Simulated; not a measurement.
Consider the redistribution: `BB1OC1F` + `NN[SiH3]` → `BN[SiH3]` + `NB1OC1F`.

Computed with an electronic-structure code on PBE0-D4/def2-TZVP structures; ΔE is electronic, products minus reactants. CCSD(T)/CBS adds triple-zeta CCSD(T) − MP2 to the extrapolated MP2 energy (def2 sets, frozen cores). One conformer a species, not always the lowest.

```csv
species,CCSD(T)/def2-TZVPP energy (Eh)
`BB1OC1F`,-264.23170
`NN[SiH3]`,-401.97180
`BN[SiH3]`,-372.16038
`NB1OC1F`,-294.20704
```

**Question.** Work out ΔE.

**Answer.** ΔE = (-372.16038) + (-294.20704) − (-264.23170) − (-401.97180) = -0.16392 Eh = -4.46 eV. CCSD(T)/CBS gives -4.45 eV.

Largest T1 diagnostic among the species: 0.016.

Leaving LDA and LC-ωPBE aside and taking each functional with its dispersion term where it has one, the values, not all of them listed here, spread over 0.31 eV, from BHLYP-D4 to revPBE-D4. LDA lies −0.16 eV from PBE without D4. From BLYP to BHLYP (50 % exact exchange), in def2-TZVPP and without D4, ΔE moves by −0.19 eV.

Wall-clock times of runs on species here: PBE0-D4/def2-TZVP vibrational analysis (4 runs), 32 s to 1.8 min each. They ran on 2 to 4 threads of Arm Neoverse V1 or Arm Neoverse V2 (where recorded). Some shared hosts; development build.
